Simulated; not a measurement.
Task: Neutral copernicium, [Rn] 5f14 6d10 7s2. Calculated with a radial shooting solver on a logarithmic mesh with Libxc functionals: non-relativistic Kohn-Sham, exchange-only B88, spin-polarised, spherical densities, point nucleus. Every spin shell is full or empty, so the densities are truly spherical. Functionals are evaluated on that one density, not self-consistently. Rank these exchange functionals by their error against the exact value of the orbitals, and give that value: LDA, PBE, PBEsol, PW86, WC, SOGGA, EV93, APBE, TPSS, revTPSS, r2SCAN, MS2.

Result: Exact: -595.205 hartree. From best to worst, with 100 (|E| - |E exact|)/|E exact| (equal figures are ties): APBE +0.15, r2SCAN -0.27, PBE -0.35, PW86 -0.52, TPSS -0.52, WC -0.56, EV93 -0.61, MS2 -0.71, revTPSS -0.90, PBEsol -1.59, SOGGA -1.60, LDA -3.28.

Run time: the run behind this took 0.42 s on one thread (processor not recorded).
